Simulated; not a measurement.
One start relaxed at several levels (unnamed code in def2-TZVP; correlated levels with the program's default frozen cores; the program runs unrestricted): [SiHCl]+, multiplicity 2.

```xyz
3

Si     0.1980    -0.0349     0.8021
H      1.1861    -0.2967    -0.2434
Cl    -1.3842     0.3316    -0.5587
```
Charge +1, spin multiplicity 2.

CCSD(T) started from a stationary point reached with PBE0/def2-TZVP. Bonds are judged by distance (1.2 times the sum of covalent radii, 1.32 for bridging hydrogen, 1.5 where pieces are held stiffly; atoms across a flat four-ring of two O, N, S or halogen bridges, and doubly bridged s-block atoms, are not joined).

The multiplicity alone is fixed; the levels may sit in different spatial states.

```json
[
 {"level": "PBE", "first stationary point": "minimum", "lowering from it (kcal/mol)": "0.0", "final structure": "same bonds, bent, 115°", "point group": "Cs", "Cl–Si bonds (Å)": "1.973", "Si–H bonds (Å)": "1.523", "lowest mode (cm⁻¹)": "594", "rough cost (core-s, shared machine)": "20"},
 {"level": "r2SCAN", "first stationary point": "minimum", "lowering from it (kcal/mol)": "0.0", "final structure": "same bonds, bent, 116°", "point group": "Cs", "Cl–Si bonds (Å)": "1.956", "Si–H bonds (Å)": "1.504", "lowest mode (cm⁻¹)": "633", "rough cost (core-s, shared machine)": "30"},
 {"level": "B3LYP (VWN5)", "first stationary point": "minimum", "lowering from it (kcal/mol)": "0.0", "final structure": "same bonds, bent, 116°", "point group": "Cs", "Cl–Si bonds (Å)": "1.966", "Si–H bonds (Å)": "1.508", "lowest mode (cm⁻¹)": "619", "rough cost (core-s, shared machine)": "30"},
 {"level": "PBE0", "first stationary point": "minimum", "lowering from it (kcal/mol)": "0.0", "final structure": "same bonds, bent, 116°", "point group": "Cs", "Cl–Si bonds (Å)": "1.953", "Si–H bonds (Å)": "1.506", "lowest mode (cm⁻¹)": "629", "rough cost (core-s, shared machine)": "20"},
 {"level": "CCSD(T)", "first stationary point": "minimum", "lowering from it (kcal/mol)": "0.0", "final structure": "…", "point group": "Cs", "Cl–Si bonds (Å)": "…", "Si–H bonds (Å)": "…", "lowest mode (cm⁻¹)": "…", "rough cost (core-s, shared machine)": "200 (from a pre-relaxed start)"}
]
```

### Question
Estimate the withheld CCSD(T) entries.

### Answer

- CCSD(T), final structure: same bonds, bent, 117°
- CCSD(T), Cl–Si bonds (Å): 1.960
- CCSD(T), Si–H bonds (Å): 1.501
- CCSD(T), lowest mode (cm⁻¹): 637

No other multiplicity that converged ends lower.
PBE, B3LYP (VWN5): At the end point <S²> = 0.75.
r2SCAN, PBE0: At the end point <S²> = 0.76.
CCSD(T): At the end point <S²> of the reference = 0.76.
